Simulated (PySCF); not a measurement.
# NMR parameters of OsCp(CO)2(SiH3)

OsCp(CO)2(SiH3), C7H8O2OsSi, point group Cs.

Geometry:
| atom | x (Å) | y (Å) | z (Å) |
| --- | --- | --- | --- |
| Os1 | 0.142 | 0.368 | -0.404 |
| C2 | -0.945 | 0.438 | 1.609 |
| C3 | 0.045 | 1.476 | 1.605 |
| C4 | 1.322 | 0.867 | 1.503 |
| C5 | 1.134 | -0.554 | 1.443 |
| C6 | -0.265 | -0.811 | 1.519 |
| H7 | -2.022 | 0.575 | 1.695 |
| H8 | -0.153 | 2.544 | 1.676 |
| H9 | 2.279 | 1.386 | 1.484 |
| H10 | 1.919 | -1.306 | 1.383 |
| H11 | -0.736 | -1.793 | 1.511 |
| C12 | 1.481 | 0.331 | -1.714 |
| O13 | 2.328 | 0.307 | -2.492 |
| C14 | -0.908 | 1.453 | -1.513 |
| O15 | -1.570 | 2.135 | -2.162 |
| Si16 | -0.848 | -1.509 | -1.576 |
| H17 | -2.258 | -1.757 | -1.117 |
| H18 | -0.097 | -2.782 | -1.298 |
| H19 | -0.909 | -1.374 | -3.068 |

GIAO calculations in PySCF 2.14 on the PBE0-D3(BJ)/def2-SVP structure: isolated species, scalar relativity only through the core potential, equivalent atoms averaged; basis pcSseg-1 (def2-TZVP on Os).

(1) Give the isotropic shieldings (ppm) with KT2, PBE0.

(2) And the chemical shifts, against references computed in the same way?

(3) Which part of the shielding of Si16 depends on the functional?

Answers

(1) 
| atoms | environment | KT2 | PBE0 |
| --- | --- | --- | --- |
| Si16 | silicon bonded to Os, 3 H | 422.7 | 408.4 |
| O13/O15 | oxygen bonded to C | -33.0 | -47.8 |
| C12/C14 | carbon bonded to O, Os | -12.3 | -33.3 |
| C2/C3/C4/C5/C6 | carbon bonded to 2 C, Os, H | 101.2 | 95.8 |
| H7/H8/H9/H10/H11 | hydrogen on a carbon bonded to 2 C, Os | 26.28 | 26.30 |
| H17/H18/H19 | hydrogen on a silicon bonded to Os | 27.16 | 27.33 |
| HOMO–LUMO gap (eV) | – | 4.14 | 6.06 |

(2) 
```json
{"atoms": "Si16", "nucleus, reference": "29Si, TMS", "KT2": "-61.6", "PBE0": "-56.4"}
{"atoms": "O13/O15", "nucleus, reference": "17O, H2O", "KT2": "363.7", "PBE0": "382.3"}
{"atoms": "C12/C14", "nucleus, reference": "13C, TMS", "KT2": "195.6", "PBE0": "217.7"}
{"atoms": "C2/C3/C4/C5/C6", "nucleus, reference": "13C, TMS", "KT2": "82.0", "PBE0": "88.6"}
{"atoms": "H7/H8/H9/H10/H11", "nucleus, reference": "1H, TMS", "KT2": "4.90", "PBE0": "4.96"}
{"atoms": "H17/H18/H19", "nucleus, reference": "1H, TMS", "KT2": "4.02", "PBE0": "3.93"}
```

(3) Diamagnetic: KT2 882, PBE0 879 ppm; paramagnetic: KT2 -460, PBE0 -471 ppm.

Os is described by an effective core potential, so it has no shielding of its own here; spin–orbit effects on the atoms bonded to it, which can be large, are absent, and the values of these neighbours are rough. The averaged C atoms aren't alike in the static structure (σ from 92 to 107 ppm); the average presumes fast exchange among these sites. Unscaled 17O shifts of doubly bonded oxygen tend to come out too high, by tens of ppm or more. Experimental scales use liquid or dissolved standards, which lie at an offset from isolated H2O (liquid H2O: subtract about 36 ppm).

Wall time of the runs with 19 atoms in the input: PBE0/pcSseg-1 Os:def2-TZVP NMR shielding, 1.8 min; KT2/pcSseg-1 Os:def2-TZVP NMR shielding, 1.8 min. They ran on one thread of Arm Neoverse V1. Each time covers all that its run computed. The hosts were shared with other jobs, which can slow a run.
